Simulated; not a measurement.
Born–Oppenheimer molecular dynamics of CH$_{3}$AlFO (7 atoms, charge -1, multiplicity 1). It goes on from the last frame of an earlier run, with new velocities.

All numbers below come from UKS r2SCAN/6-31G.

| Property | Result |
| --- | --- |
| ensemble | NVT, Nosé–Hoover chain |
| time step | 0.5 fs |
| steps asked | 150 |
| set temperature | 3000 K |
| thermostat | time constant 100 fs, chain length 3 |
| seed | 72036 |

Frames 5 fs apart, positions in Å, forces in eV/Å.

Velocities at 5 fs (Å/ps):

```
C -16.27 -0.66 -13.59
Al 0.59 -1.33 7.47
O 12.63 -5.96 2.03
F -2.19 7.47 -3.77
H 52.17 43.28 -28.56
H -15.05 21.11 -2.80
H -18.19 -67.12 32.28
```

```xyz
7
Properties=species:S:1:pos:R:3:forces:R:3 time_fs=5 energy_less_start_eV=0.717 T=1895
C -0.321 0.903 -0.277 1.57 -1.42 2.24
Al 0.394 -0.974 0.380 -1.73 0.33 -0.18
O 1.693 -1.357 1.359 0.48 0.05 0.21
F -0.625 -2.128 -0.433 -0.01 -0.37 -0.14
H -1.004 0.830 -1.126 1.09 0.17 -0.52
H -0.729 1.558 0.489 -0.29 -0.04 0.33
H 0.813 1.009 -0.151 -1.10 1.28 -1.94
7
Properties=species:S:1:pos:R:3:forces:R:3 time_fs=10 energy_less_start_eV=0.891 T=1627
C -0.388 0.890 -0.311 -0.02 -0.94 0.37
Al 0.389 -0.980 0.417 -1.26 -0.16 -0.06
O 1.757 -1.385 1.369 -0.71 0.45 -0.54
F -0.636 -2.093 -0.452 0.21 -0.57 0.02
H -0.697 1.047 -1.391 0.24 -0.42 1.42
H -0.802 1.601 0.431 0.03 -0.35 -0.50
H 0.682 0.876 -0.198 1.50 1.98 -0.71
7
Properties=species:S:1:pos:R:3:forces:R:3 time_fs=15 energy_less_start_eV=1.101 T=1309
C -0.432 0.856 -0.333 4.54 0.13 -1.07
Al 0.374 -0.987 0.453 0.08 0.48 -0.31
O 1.811 -1.407 1.371 -1.68 0.60 -0.93
F -0.644 -2.066 -0.471 0.19 -0.61 0.19
H -0.413 1.157 -1.436 -1.80 -1.07 0.75
H -0.894 1.606 0.305 -0.23 0.22 0.08
H 0.728 1.167 -0.406 -1.10 0.25 1.29
7
Properties=species:S:1:pos:R:3:forces:R:3 time_fs=20 energy_less_start_eV=0.833 T=1732
C -0.400 0.827 -0.361 3.27 2.90 1.66
Al 0.359 -0.990 0.487 0.87 0.63 -0.47
O 1.840 -1.420 1.360 -2.05 0.61 -0.96
F -0.649 -2.046 -0.488 0.16 -0.44 0.35
H -0.493 1.046 -1.413 -1.18 -1.11 -1.10
H -1.027 1.610 0.178 -0.09 -1.27 -0.22
H 0.597 1.530 -0.363 -0.98 -1.32 0.74
7
Properties=species:S:1:pos:R:3:forces:R:3 time_fs=25 energy_less_start_eV=0.698 T=1964
C -0.312 0.840 -0.367 -2.89 -1.05 -1.40
Al 0.351 -0.987 0.516 0.88 0.65 -0.94
O 1.839 -1.424 1.334 -1.71 0.44 -0.60
F -0.653 -2.031 -0.501 0.17 -0.18 0.53
H -0.773 0.719 -1.519 2.12 0.20 2.54
H -1.220 1.357 0.030 -0.40 -0.97 0.68
H 0.318 1.670 -0.170 1.82 0.90 -0.82
7
Properties=species:S:1:pos:R:3:forces:R:3 time_fs=30 energy_less_start_eV=0.951 T=1597
C -0.265 0.848 -0.385 -2.00 0.28 5.36
Al 0.351 -0.979 0.537 0.60 0.88 -1.24
O 1.813 -1.422 1.300 -0.69 0.02 0.06
F -0.654 -2.018 -0.506 0.13 0.18 0.57
H -0.655 0.398 -1.218 0.56 -0.41 -3.86
H -1.417 0.912 0.021 2.23 0.59 0.32
H 0.274 1.833 -0.166 -0.83 -1.54 -1.21
7
Properties=species:S:1:pos:R:3:forces:R:3 time_fs=35 energy_less_start_eV=0.907 T=1685
C -0.267 0.835 -0.338 0.68 -5.38 -2.17
Al 0.356 -0.962 0.547 0.05 0.86 -1.66
O 1.778 -1.419 1.266 0.77 -0.53 0.89
F -0.654 -2.004 -0.505 0.13 0.36 0.68
H -0.273 0.154 -1.363 0.03 2.33 1.89
H -1.209 0.584 0.078 -1.98 1.24 0.20
H 0.148 1.798 -0.398 0.32 1.12 0.18
7
Properties=species:S:1:pos:R:3:forces:R:3 time_fs=40 energy_less_start_eV=1.052 T=1481
C -0.261 0.747 -0.314 0.05 0.74 0.12
Al 0.361 -0.938 0.543 -0.50 0.37 -1.35
O 1.753 -1.424 1.245 1.63 -0.81 1.30
F -0.652 -1.984 -0.495 0.14 0.38 0.65
H 0.087 0.314 -1.265 -1.54 -0.61 -0.49
H -1.296 0.536 0.131 0.59 0.91 -2.01
H 0.010 1.821 -0.576 -0.38 -0.98 1.78
7
Properties=species:S:1:pos:R:3:forces:R:3 time_fs=45 energy_less_start_eV=0.661 T=2115
C -0.252 0.663 -0.291 -1.58 1.50 -1.52
Al 0.363 -0.912 0.527 -0.09 -0.97 -0.26
O 1.750 -1.441 1.243 1.12 -0.46 0.97
F -0.649 -1.961 -0.477 -0.01 -0.04 0.38
H 0.172 0.389 -1.305 -1.34 -0.23 0.25
H -1.381 0.644 -0.180 0.72 -0.82 -1.01
H -0.167 1.730 -0.381 1.18 1.01 1.18
7
Properties=species:S:1:pos:R:3:forces:R:3 time_fs=50 energy_less_start_eV=0.791 T=1962
C -0.277 0.622 -0.286 -2.00 3.80 -3.31
Al 0.365 -0.894 0.509 0.91 -2.44 0.78
O 1.764 -1.464 1.255 0.03 0.19 0.35
F -0.645 -1.937 -0.455 -0.28 -0.70 -0.07
H 0.042 0.374 -1.397 1.04 1.10 1.60
H -1.322 0.617 -0.732 -0.02 -0.19 1.73
H -0.122 1.718 0.080 0.31 -1.77 -1.08
7
Properties=species:S:1:pos:R:3:forces:R:3 time_fs=55 energy_less_start_eV=0.865 T=1882
C -0.339 0.644 -0.334 -0.89 0.37 -0.78
Al 0.373 -0.896 0.496 0.94 -1.98 0.47
O 1.779 -1.485 1.273 -0.56 0.57 -0.01
F -0.645 -1.923 -0.432 -0.54 -1.41 -0.34
H 0.165 0.577 -1.275 2.06 0.56 -0.76
H -1.305 0.541 -0.917 -0.16 0.65 2.29
H 0.000 1.435 0.334 -0.86 1.23 -0.86
7
Properties=species:S:1:pos:R:3:forces:R:3 time_fs=60 energy_less_start_eV=1.006 T=1715
C -0.397 0.685 -0.399 5.60 0.89 0.23
Al 0.391 -0.915 0.488 0.72 -0.75 -0.29
O 1.787 -1.498 1.291 -0.61 0.61 -0.08
F -0.652 -1.925 -0.414 -0.74 -1.61 -0.32
H 0.578 0.885 -1.210 -3.37 -0.52 1.40
H -1.421 0.584 -0.678 -0.40 0.33 -0.55
H -0.058 1.365 0.406 -1.21 1.04 -0.39
```

Of the whole run (75 fs, mean temperature of the second half 1862 K): The conserved energy stayed within 0.83 meV per atom of its start (net change 0.078 meV per atom), so the integration is sound. The mean temperature of the second half is 38 % below the set value. A run of 0.075 ps of so small a system gives no equilibrium averages. Limits of this set-up: no polarisation functions, an anion without diffuse functions.

Time of the run: 13 min on 1 thread of Arm Neoverse V1, with other jobs on the host, peak memory 0.15 GiB.
